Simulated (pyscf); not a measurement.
Single points on ωB97X-D3(BJ)/def2-SVP structures (PySCF, gas phase). Correlated levels are frozen-core, on RHF or UHF. ΔMP2 is the change of the MP2 total energy from the triple- to the quadruple-zeta basis.

Task: Estimate the classical barrier height and the reaction energy of HO–Ga(SiH₃)–Cl → Cl–Ga [singlet] + HO–SiH₃ at CCSD(T)/def2-TZVPP + ΔMP2(QZVPP). The step runs on the singlet surface, breaks Ga–O, Ga–Si and forms O–Si; take the reactant's lowest structure found as zero (it keeps one soft imaginary mode, 26i cm⁻¹, so it is not a strict minimum).

Result: ΔE‡ = 28.5 kcal/mol, ΔE = +0.5 kcal/mol. Zero-point energy shifts the barrier by -0.2 kcal/mol. It is a 1,1-elimination, with an imaginary mode of 226i cm⁻¹. On the product side the descent ends in a bound adduct, 10.0 kcal/mol under the separated species and 34.7 kcal/mol under the saddle at ωB97X-D3(BJ)/def2-TZVP. One saddle was located; it need not be the lowest between these sides. The CCSD(T) − MP2 part came from the unnamed code, without density fitting, on the same reference. The frozen core leaves the outer d or s,p core shells of the metals and heavy elements correlated in the MP2 and CC values, and def2-TZVPP describes them poorly, which can shift differences by a few kcal/mol. Elements up to Kr have no core potential and no relativistic terms here.
